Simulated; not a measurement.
`C[CH2][AlH][OH]` + `C[O][Al]([Cl])[O]C` → `C[CH2][Al]([OH])[Cl]` + `C[O][AlH][O]C`  (redistribution)

Computed with an electronic-structure code on PBE0-D4/def2-TZVP structures; ΔE is electronic, products minus reactants. CBS: MP2 limit from def2 TZ/QZ plus the TZ coupled-cluster correction, frozen cores. DFT in def2-TZVPP. B3LYP here is the variant with VWN-RPA as its local correlation; programs differ in this. One conformer a species, not always the lowest.

| level | ΔE (kJ/mol) | difference from CCSD(T)/CBS |
| --- | --- | --- |
| PBE-D4 | -18.0 | -3.7 |
| r2SCAN-D4 | -15.0 | -0.7 |
| PBE0-D4 | -16.6 | -2.3 |
| B3LYP-D4 | -16.9 | -2.6 |
| ωB97X-V | -15.3 | -1.0 |
| ωB97M-V | -16.2 | -1.9 |
| B2PLYP | -15.7 | -1.4 |
| PBE | -17.8 | -3.5 |
| r2SCAN | -14.9 | -0.6 |
| PBE0 | -16.4 | -2.1 |
| B3LYP | -16.6 | -2.3 |
| HF/def2-TZVPP | -12.7 | 1.6 |
| MP2/def2-TZVPP | -14.8 | -0.5 |
| SCS-MP2/def2-TZVPP | -14.0 | 0.3 |
| CCSD/def2-TZVPP | -13.8 | 0.5 |
| CCSD(T)/def2-TZVPP | -14.2 | 0.1 |
| HF/def2-QZVPP | -12.5 | 1.8 |
| MP2/def2-QZVPP | -14.8 | -0.5 |
| SCS-MP2/def2-QZVPP | -13.9 | 0.4 |
| HF/CBS(def2) | -12.5 | 1.8 |
| MP2/CBS(def2) | -14.9 | -0.6 |
| CCSD/CBS(def2) | -13.8 | 0.5 |
| CCSD(T)/CBS | -14.3 | 0 |

Largest T1 diagnostic among the species: 0.012.

CCSD(T)/CBS has its own doubt, a few kJ/mol and more with outer-core shells, so smaller differences from it don't rank the levels.

Wall times of runs on species here (11 to 12 atoms): PBE-D4/def2-TZVPP single point (4 runs), 2 to 3.9 s each on 2 to 4 threads, plus one NVIDIA H100 GPU for one of the runs; PBE0-D4/def2-TZVP vibrational analysis (3 runs), 1.8 to 2.5 min each on 2 to 4 threads. They ran on AMD EPYC 7R13 or Arm Neoverse V2 (where recorded). Some hosts and some GPUs were shared with other jobs. The program was a development build.
